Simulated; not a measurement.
Bonds to the group Y in adamantane-like cage (HSi)3(YSi)O6. All species are isolated molecules in the gas phase. Each species was relaxed from one start; no search for lower structures was made at this level. Strings in code marks are SMILES.

Quantity: electronic energy of isomers of C4H12O6Si4 relative to adamantane-like cage (HSi)3(tert-butylSi)O6, in kcal/mol.

Species formed or compared: adamantane-like cage (HSi)3(n-butylSi)O6 (neutral, multiplicity 1), with this geometry (Å):

```xyz
26

Si    -0.0003    -0.6759    -0.5482
Si    -0.0796    -2.5327    -2.7353
Si    -2.1142    -0.5414    -2.4884
Si    -2.0166    -2.7197    -0.6428
O      0.8288    -1.6006    -1.6836
O     -1.0724     0.2578    -1.4529
O     -0.9811    -1.7756     0.2696
O     -2.9436    -1.6422    -1.5329
O     -1.0433    -3.5013    -1.7630
O     -1.1343    -1.4671    -3.4865
H      0.7349    -3.2983    -3.6816
H     -3.0011     0.3582    -3.2295
H     -2.8223    -3.6423     0.1603
C      1.0667     0.3198     0.5692
C      0.2598     1.1005     1.6219
C      1.1220     1.9144     2.5942
C      1.9141     3.0454     1.9388
H      1.7830    -0.3661     1.0552
H      1.6646     0.9969    -0.0638
H     -0.4481     1.7754     1.1089
H     -0.3594     0.3908     2.1956
H      0.4637     2.3366     3.3730
H      1.8143     1.2318     3.1196
H      2.4736     3.6273     2.6879
H      2.6463     2.6660     1.2081
H      1.2448     3.7418     1.4062
```

Predict the electronic energy of isomers of C4H12O6Si4 relative to adamantane-like cage (HSi)3(tert-butylSi)O6 from CAM-B3LYP-D3(BJ)/def2-SVP // B3LYP-D3(BJ)/def2-SVP.

0.46 kcal/mol.
